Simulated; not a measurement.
Input:

Input:
```yaml
crystal:
  periodic: [false, false, false]
  atoms:
    - {symbol: C, position_ang: [-0.14602900, 1.02570504, 0.07766398]}
    - {symbol: C, position_ang: [-0.87747190, -0.32216752, -0.03083058]}
    - {symbol: C, position_ang: [0.55493284, -0.21856280, -0.02254846]}
    - {symbol: O, position_ang: [1.66849066, -0.76358473, -0.06054719]}
    - {symbol: H, position_ang: [-0.13229609, 1.56486332, 1.01939926]}
    - {symbol: H, position_ang: [-0.13674327, 1.70836768, -0.76578545]}
    - {symbol: H, position_ang: [-1.38839681, -0.58126527, -0.95187322]}
    - {symbol: H, position_ang: [-1.38668699, -0.72866045, 0.83654443]}
    - {symbol: H, position_ang: [1.71926587, -1.74497842, -0.13599215]}
basis:
  gaussian:
    orbitals: def2-TZVP
hamiltonian:
  xc: b3lyp
  dispersion: d3bj
total_charge: 1
relax: {f_tol: 0.002, max_steps: 150}
```

What final total energy does it print?

-192.27684 Eh (B3LYP-D3(BJ)/def2-TZVP). The basis has 154 functions. The run takes roughly 40 core-seconds.
